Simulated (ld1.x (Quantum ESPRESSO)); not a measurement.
**Logarithmic derivatives: Gd (Z = 64), RRKJ**

Gd, norm-conserving RRKJ (Kleinman–Bylander form), made with ld1.x (Quantum ESPRESSO) 7.5 (PBE, scalar-relativistic). Core [Kr] 4d10 4f7, reference 5s2 5p6 5d1 6s2 6p0. Waves: 5s (bound): rc 2.15 bohr; 5p (bound): rc 1.80 bohr; 5d (bound): rc 1.90 bohr. Local part: all-electron potential smoothed inside 1.40 bohr (lloc = -2). Core correction: none.

Occupied shells without a wave of their own: 6s. They enter only through the test configuration that unscreens the potential.

The phase is arctan(r·u′/u) with u = r·R(r), unwrapped; energies in Ry, scanned from -6 to 5 Ry. A pole is an energy at which the radial function vanishes at the test radius. The pseudo phase is shifted by a multiple of π to meet the all-electron one at the reference energy, and phase errors are pseudo minus all-electron; the curves can meet again beyond the range given. Levels narrower than the energy grid can be missing from the lists of poles.

```tsv
channel	radius (bohr)	reference energy (Ry)	poles, all-electron	poles, pseudo	unbroken range about the reference energy with phases within 0.05 rad	phase error 1 Ry above the reference energy (rad)
s	2.36	-3.66	-3.37	-3.37, 1.66	below -1.0	-0.005
p	2.36	-2.00	-1.39	-1.39	below 1.8	-0.001
d	2.36	-0.19	1.58	1.55	below 4.2	-0.002
```

The potential misses its own reference levels by up to 0.8 eV.

Phases in the s channel:

```json
{"E (Ry)": "-6.00", "all-electron": "1.349", "pseudo": "1.349"}
{"E (Ry)": "-5.48", "all-electron": "1.324", "pseudo": "1.323"}
{"E (Ry)": "-4.96", "all-electron": "1.280", "pseudo": "1.279"}
{"E (Ry)": "-4.44", "all-electron": "1.173", "pseudo": "1.170"}
{"E (Ry)": "-3.92", "all-electron": "0.126", "pseudo": "0.115"}
{"E (Ry)": "-3.40", "all-electron": "-1.555", "pseudo": "-1.556"}
{"E (Ry)": "-2.88", "all-electron": "-1.694", "pseudo": "-1.697"}
{"E (Ry)": "-2.36", "all-electron": "-1.755", "pseudo": "-1.762"}
{"E (Ry)": "-1.84", "all-electron": "-1.804", "pseudo": "-1.817"}
{"E (Ry)": "-1.32", "all-electron": "-1.855", "pseudo": "-1.883"}
{"E (Ry)": "-0.80", "all-electron": "-1.920", "pseudo": "-1.984"}
{"E (Ry)": "-0.28", "all-electron": "-2.016", "pseudo": "-2.198"}
{"E (Ry)": "0.24", "all-electron": "-2.180", "pseudo": "-2.936"}
{"E (Ry)": "0.76", "all-electron": "-2.517", "pseudo": "-4.190"}
{"E (Ry)": "1.28", "all-electron": "-3.212", "pseudo": "-4.582"}
{"E (Ry)": "1.80", "all-electron": "-3.918", "pseudo": "-4.750"}
{"E (Ry)": "2.32", "all-electron": "-4.262", "pseudo": "-4.881"}
{"E (Ry)": "2.84", "all-electron": "-4.428", "pseudo": "-5.053"}
{"E (Ry)": "3.36", "all-electron": "-4.523", "pseudo": "-5.437"}
{"E (Ry)": "3.88", "all-electron": "-4.584", "pseudo": "-6.524"}
{"E (Ry)": "4.40", "all-electron": "-4.628", "pseudo": "-7.296"}
{"E (Ry)": "4.92", "all-electron": "-4.662", "pseudo": "-7.542"}
```

The run behind this took 2.6 s of wall time on one thread (processor not recorded).
